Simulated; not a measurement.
Values are calculated unless marked as measured or tabulated.
Initial-state core-level shifts of neutral darmstadtium when its valence configuration changes from [Rn] 5f14 6d9 7s1. Code: a radial shooting solver on a logarithmic mesh with Libxc functionals. Model: Dirac Kohn-Sham, PBE, spin-unpolarised, spherical densities, finite nucleus; open shells are shared between the two j in proportion to 2j + 1; Fermi nuclear charge, rms radius 6.05 fm (estimated from 0.836 A^(1/3) + 0.57 fm). Shifts are changes of the shell-averaged eigenvalues in eV (positive: less bound); the change of the density at the nucleus, which sets a Mossbauer isomer shift, is in e/bohr^3, on a base of 2.917e+07.

5f13.5 6d9.5 7s1: 3s -4.400; 4s -4.283; 4p -4.251; 5d -3.492; density at nucleus +394
5f13 6d9 7s2: 3s -10.577; 4s -10.319; 4p -10.252; 5d -8.695; density at nucleus +2223
5f14 6d9.5 7s0.5: 3s +0.723; 4s +0.718; 4p +0.718; 5d +0.721; density at nucleus -639
5f14 6d8 7s1 7p1: 3s -3.838; 4s -3.832; 4p -3.831; 5d -3.830; density at nucleus +214
5f14 6d9 7s0.5 7p0.5: 3s -1.159; 4s -1.163; 4p -1.163; 5d -1.162; density at nucleus -573
5f12 6d9 7s1 7p2: 3s -26.316; 4s -25.767; 4p -25.623; 5d -22.332; density at nucleus +2118
5f14 6d10: 3s +1.403; 4s +1.393; 4p +1.393; 5d +1.400; density at nucleus -1250
5f14 6d8.5 7s1.5: 3s -0.766; 4s -0.760; 4p -0.760; 5d -0.761; density at nucleus +668
5f14 6d8.5 7s1 7p0.5: 3s -1.942; 4s -1.940; 4p -1.940; 5d -1.940; density at nucleus +103

Time and hardware: 10 timed runs behind this needed 0.15 to 0.18 s of wall time each (median 0.16 s), on one thread (processor not recorded).
